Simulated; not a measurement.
Results of a calculation; reference values are marked as such.
Mean orbital radii <r> (bohr) of the curium ion Cm+, [Rn] 5f7 7s2, at several levels of relativity; Dirac values are averaged over j with weights 2j + 1. Spin-unpolarised spherical Kohn-Sham, LDA (Slater exchange, Perdew-Wang correlation), point nucleus unless stated (finite: rms radius 5.8153 fm), a radial shooting solver on a logarithmic mesh with Libxc functionals. A level marked "c x" has the speed of light scaled by that factor and shares open shells by 2j + 1; other Dirac levels either fill j = l - 1/2 first or share by 2j + 1.

shell  non-rel.  scalar-rel.  Dirac, low j first  Dirac, 2j+1 shares, finite nucleus  change of magnitude, last against first (%)
3d       0.1338       0.1312              0.1312                              0.1312                                        -1.95
4s       0.3461       0.2988              0.2986                              0.2989                                       -13.64
4p       0.3447       0.3240              0.3214                              0.3214                                        -6.76
4d       0.3391       0.3353              0.3355                              0.3355                                        -1.08
4f       0.3226       0.3276              0.3281                              0.3281                                        +1.72
5s       0.7049       0.6124              0.6132                              0.6138                                       -12.92
5p       0.7319       0.6921              0.6883                              0.6880                                        -5.99
5d       0.8049       0.8045              0.8068                              0.8061                                        +0.16
6s        1.572        1.341               1.346                               1.346                                       -14.36
6p        1.760        1.672               1.665                               1.662                                        -5.57
5f        1.113        1.219               1.233                               1.226                                       +10.10
7s        3.940        3.445               3.456                               3.455                                       -12.30

Time and hardware: 4 timed runs behind this took 0.12 to 0.18 s of wall time each, on one thread (processor not recorded).
